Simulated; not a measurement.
Reactions of `[NH2][GeH]`.

Calculated with an electronic-structure code (gas phase, PBE0-D4/def2-TZVP geometries, no zero-point term in ΔE). CCSD(T)/CBS adds triple-zeta CCSD(T) − MP2 to the extrapolated MP2 energy (def2 sets, frozen cores). This one scheme is used for every species. def2 core potentials past Kr. For Br, Ge, In, Mg outer-core shells are correlated without core-valence functions, which leaves a few kJ/mol of doubt a bond. Scalar relativity is left out up to krypton. One conformer a species, not always the lowest.

```tsv
reaction	CCSD(T)/CBS(def2) (kJ/mol)
`[NH2][GeH]` + `[CH3][Zn][N]([SiH3])[SiH3]` → `[SiH3][N]([SiH3])[GeH]` + `[CH3][Zn][NH2]`	?
`[NH2][GeH]` + `C[CH2][In]([F])[F]` → `C[CH2][GeH]` + `[NH2][In]([F])[F]`	88
`[NH2][GeH]` + CH₃SH → `C[S][GeH]` + NH₃	-45
`[NH2][GeH]` + silanol → `[SiH3][O][GeH]` + NH₃	?
`[NH2][GeH]` + HBr → `[GeH][Br]` + NH₃	-52
`[NH2][GeH]` + `CCOBF` → `C[CH2][Ge][NH2]` + `OBF`	-67
`[NH2][GeH]` + `[NH2][Mg][SH]` → `[SH][GeH]` + `[NH2][Mg][NH2]`	49
`[NH2][GeH]` + `O=CO[SiH3]` → `[NH2][Ge][O][SiH3]` + `C=O`	-77
```

(1) Fill in the missing values. (Best estimate.)

Largest T1 diagnostic: 0.016, for `[NH2][In]([F])[F]`.

Answers

(1) The program gave: `[NH2][GeH]` + `[CH3][Zn][N]([SiH3])[SiH3]` → `[SiH3][N]([SiH3])[GeH]` + `[CH3][Zn][NH2]`: +28.5 kJ/mol; `[NH2][GeH]` + silanol → `[SiH3][O][GeH]` + NH₃: -11.2 kJ/mol.

Wall times of runs on species here: PBE0-D4/def2-TZVP vibrational analysis (23 runs), 3.5 s to 2.6 min each. They ran on 2 to 4 threads of various AMD EPYC, Arm Neoverse and Intel Xeon processors (where recorded), plus one NVIDIA H100 GPU for one of the runs. Some shared hosts and GPUs; development build.
